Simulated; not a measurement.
Neutral protactinium, configuration [Rn] 5f2 6d1 7s2.

Method: scalar-relativistic Kohn-Sham, B86b exchange with PBE correlation, spin-polarised, spherical densities, finite nucleus; open shells are filled with parallel spins first (spin-orbit coupling, left out, can overturn this in heavy ions); Fermi nuclear charge, rms radius 5.6995 fm; computed with a radial shooting solver on a logarithmic mesh with Libxc functionals.

Energy parts (hartree):
| part | energy |
|---|---|
| total | -27192.3223 |
| kinetic | 31797.7577 |
| electron-nucleus | -68671.8603 |
| Hartree | 10145.9852 |
| exchange-correlation | -464.2050 |

Orbitals (lengths in bohr, moments of r in powers of bohr; r(max) is where P^2 peaks):
orbital  occ.  eigenvalue (hartree)      <r>      <r^2>    r(max)
1s down     1             -4148.879  0.01388  0.0002701  0.008290
1s up       1             -4148.879  0.01388  0.0002701  0.008290
2s up       1             -772.5782  0.05827   0.004041   0.04913
2s down     1             -772.5778  0.05827   0.004041   0.04913
2p up       3             -644.6673  0.05412   0.003591   0.04184
2p down     3             -644.6669  0.05412   0.003591   0.04184
3s up       1             -194.3184   0.1503    0.02587    0.1390
3s down     1             -194.3128   0.1503    0.02587    0.1389
3p up       3             -158.6856   0.1543    0.02762    0.1414
3p down     3             -158.6798   0.1543    0.02762    0.1414
3d up       5             -127.1367   0.1403    0.02299    0.1156
3d down     5             -127.1321   0.1403    0.02299    0.1155
4s up       1             -49.13848   0.3260     0.1198    0.3097
4s down     1             -49.13454   0.3260     0.1199    0.3097
4p up       3             -37.48576   0.3506     0.1395    0.3304
4p down     3             -37.48250   0.3506     0.1395    0.3304
4d up       5             -25.54320   0.3642     0.1526    0.3337
4d down     5             -25.53965   0.3642     0.1526    0.3337
4f up       7             -12.82118   0.3622     0.1539    0.2908
4f down     7             -12.81560   0.3622     0.1538    0.2908
5s up       1             -10.81776   0.6826     0.5206    0.6466
5s down     1             -10.79795   0.6820     0.5196    0.6463
5p up       3              -7.24660   0.7684     0.6624    0.7182
5p down     3              -7.21974   0.7675     0.6608    0.7176
5d up       5              -3.43499   0.9074     0.9351    0.8155
5d down     5              -3.39972   0.9057     0.9318    0.8144
6s up       1              -1.69324    1.510      2.547     1.384
6s down     1              -1.64681    1.511      2.550     1.384
6p up       3              -0.84052    1.862      3.903     1.653
6p down     3              -0.79656    1.868      3.931     1.653
7s up       1              -0.16148    4.081      18.80     3.526
7s down     1              -0.14058    4.220      20.16     3.609
5f up       2              -0.10332    1.605      3.306     1.113
6d up       1              -0.09918    3.259      12.66     2.451
6d down     0              -0.06994    3.474      14.63     2.504
5f down     0              -0.06002    1.639      3.532     1.110
7p up       0              -0.04676    5.998      41.28     4.941
7p down     0              -0.03663    6.388      47.12     5.163

The highest occupied level is 6d up at -2.699 eV. The density falls to 0.001 e/bohr^3 at r = 5.41 bohr.

Run on one thread of a shared host, so times are rough (Intel(R) Xeon(R) Platinum 8488C): 0.38 s of CPU time, 0.43 s wall, 16 iterations on 2440 mesh points.
